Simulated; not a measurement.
`CN[SiH2]N` + `C=N[SiH2]N` → `C=N[SiH2]NC` + `N[SiH2]N`  (redistribution)

Isolated molecules relaxed with PBE0-D4/def2-TZVP; ΔE leaves out vibrations. CBS: MP2 limit from def2 TZ/QZ plus the TZ coupled-cluster correction, frozen cores. This one scheme is used for every species. Functionals use def2-TZVPP. B3LYP here is the variant with VWN-RPA as its local correlation; programs differ in this. One conformer a species, not always the lowest.

```json
{"level": "r2SCAN-D4", "ΔE (kcal/mol)": "-0.4"}
{"level": "PBE0-D4", "ΔE (kcal/mol)": "-0.4"}
{"level": "B3LYP-D4", "ΔE (kcal/mol)": "-0.5"}
{"level": "PBE", "ΔE (kcal/mol)": "-0.2"}
{"level": "PBE0", "ΔE (kcal/mol)": "-0.2"}
{"level": "SCS-MP2/def2-TZVPP", "ΔE (kcal/mol)": "-0.5"}
{"level": "CCSD/def2-TZVPP", "ΔE (kcal/mol)": "-0.4"}
{"level": "SCS-MP2/def2-QZVPP", "ΔE (kcal/mol)": "-0.5"}
```

What does CCSD(T)/CBS give? (An estimate is asked.)

The program gave: -0.5 kcal/mol. The listed levels differ from it by 0.1, 0.1, 0.0, 0.3, 0.3, 0.0, 0.1, 0.0 kcal/mol.

Largest T1 diagnostic among the species: 0.012.

CCSD(T)/CBS has its own doubt, a few kJ/mol and more with outer-core shells, so smaller differences from it don't rank the levels.

Wall-clock times of runs on species here (9 to 13 atoms): PBE0-D4/def2-TZVPP single point (4 runs), 2 to 2.8 s each; PBE0-D4/def2-TZVP vibrational analysis (3 runs), 53 s to 2.3 min each. They ran on 2 to 4 threads of various AMD EPYC, Arm Neoverse and Intel Xeon processors. The hosts were shared, and the program was a development build.
